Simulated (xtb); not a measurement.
Input for xtb:
```
$ xtb mol.xyz --gfn 0 --chrg 1 --ohess --json

# file mol.xyz
10

O      0.42300775    -0.34215206     1.57256308
Si     0.20866731    -0.06562924     0.02728980
O      0.05846469    -1.24648912    -1.02696932
O      0.88574575     1.28293584    -0.46060890
O     -1.56857171     0.38716528    -0.10415051
H      0.19299341    -1.12049991     2.07780759
H      0.74771201    -1.73532224    -1.47075513
H      1.58940578     1.76807453    -0.03392037
H     -1.81823817     1.30180993     0.09082315
H     -2.02238704     0.05306761    -0.89268722
```

**Question.** What does this run give for the harmonic frequencies (imaginary ones negative), total energy at the end of the optimisation, HOMO-LUMO gap, zero-point energy?

**Answer.** 
```json
{
  "harmonic frequencies (imaginary ones negative)": "-54, 104, 149, 169, 184, 197, 216, 228, 244, 559, 615, 654, 689, 691, 711, 735, 753, 759, 1562, 3456, 3481, 3505, 3508, 3513 cm⁻¹",
  "total_energy_at_the_end_of_the_optimisation": "-15.892209 Ha",
  "HOMO-LUMO gap": "5.65 eV",
  "zero_point_energy": "38.1 kcal/mol"
}
```
